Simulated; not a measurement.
Input (CCSD(T)/6-31G):

Input:
```yaml
crystal:
  periodic: [false, false, false]
  atoms:
    - {symbol: C, position_ang: [3.53310130, -0.03589951, 0.67359730]}
    - {symbol: C, position_ang: [2.35463724, -0.72560393, -0.00755698]}
    - {symbol: C, position_ang: [1.08743007, 0.12501991, -0.01033357]}
    - {symbol: C, position_ang: [-0.10469608, -0.57555667, -0.69853606]}
    - {symbol: C, position_ang: [-1.34376352, 0.24454664, -0.72200919]}
    - {symbol: C, position_ang: [-2.22072172, 0.37926890, 0.46658902]}
    - {symbol: O, position_ang: [-3.58767311, 0.62511963, 0.13091638]}
    - {symbol: H, position_ang: [3.78080555, 0.90361459, 0.17387671]}
    - {symbol: H, position_ang: [3.30353290, 0.19591414, 1.71636840]}
    - {symbol: H, position_ang: [4.42524493, -0.66469311, 0.66126049]}
    - {symbol: H, position_ang: [2.62124247, -0.97529694, -1.03966182]}
    - {symbol: H, position_ang: [2.14721843, -1.67760211, 0.49181465]}
    - {symbol: H, position_ang: [1.28299356, 1.07611503, -0.51541129]}
    - {symbol: H, position_ang: [0.81232874, 0.37467716, 1.01927416]}
    - {symbol: H, position_ang: [-0.29332110, -1.51905281, -0.17245633]}
    - {symbol: H, position_ang: [0.19254340, -0.83581532, -1.71889409]}
    - {symbol: H, position_ang: [-1.50369725, 0.94879733, -1.53196255]}
    - {symbol: H, position_ang: [-1.93217211, 1.23851912, 1.08695465]}
    - {symbol: H, position_ang: [-2.12714658, -0.51188412, 1.10443934]}
    - {symbol: H, position_ang: [-3.84411177, -0.02490177, -0.53343652]}
basis:
  gaussian:
    orbitals: 6-31G
magnetization: {spin_polarized: true, initial_magnetization: 1}
correlation: {method: ccsd_t, electrons: outside_noble_gas}
```

Output:

```
Functional definition: HF
integrals: 0.21 GiB planned
1253 factors; integrals over basis functions are off by at most 2.2e-4 eV
0.37 GiB of device memory are held for the factors and their scratch space
mean field: 0.45 GiB planned
mean field evaluation 1: about -8416.7976 eV, gradient 2.6e1 eV
mean field evaluation 2: about -8416.7947 eV, gradient 2.6e1 eV
mean field evaluation 4: about -8420.6996 eV, gradient 3.5e0 eV
mean field evaluation 8: about -8420.7997 eV, gradient 1.8e-1 eV
mean field evaluation 16: about -8420.7917 eV, gradient 9.5e-1 eV
mean field -8420.80029368 eV, -309.4587029691 hartree, gradient 7.3e-6 eV, S^2 0.764231; 0 other end points of the search recorded, 0 dependent functions left out
7 core orbitals not correlated
reference -8420.80029368 eV, -309.4587029691 hartree; 22, 21 occupied and 60, 61 virtual orbitals, 1253 factors
second order -17.58589926 eV of doubles, -0.00000000 eV of singles
coupled cluster: 1.34 GiB planned
cycle   1  -18.89309778 eV  change    -1.3e0 eV  update   9.9e-2
cycle   2  -19.56761123 eV  change   -6.7e-1 eV  update   3.4e-2
cycle   3  -19.70096113 eV  change   -1.3e-1 eV  update   1.3e-2
cycle   4  -19.70955650 eV  change   -8.6e-3 eV  update   4.5e-3
cycle   5  -19.70975087 eV  change   -1.9e-4 eV  update   2.0e-3
cycle   6  -19.70976103 eV  change   -1.0e-5 eV  update   8.1e-4
cycle   7  -19.70961870 eV  change    1.4e-4 eV  update   3.4e-4
cycle   8  -19.70960767 eV  change    1.1e-5 eV  update   1.4e-4
cycle   9  -19.70962178 eV  change   -1.4e-5 eV  update   7.0e-5
cycle  10  -19.70960638 eV  change    1.5e-5 eV  update   3.3e-5
perturbative correction -0.43651273 eV, -0.0160415469 hartree
Total energy: -8440.94641279 eV, -310.1990591909 hartree
```

It need not be the lowest isomer of its formula.
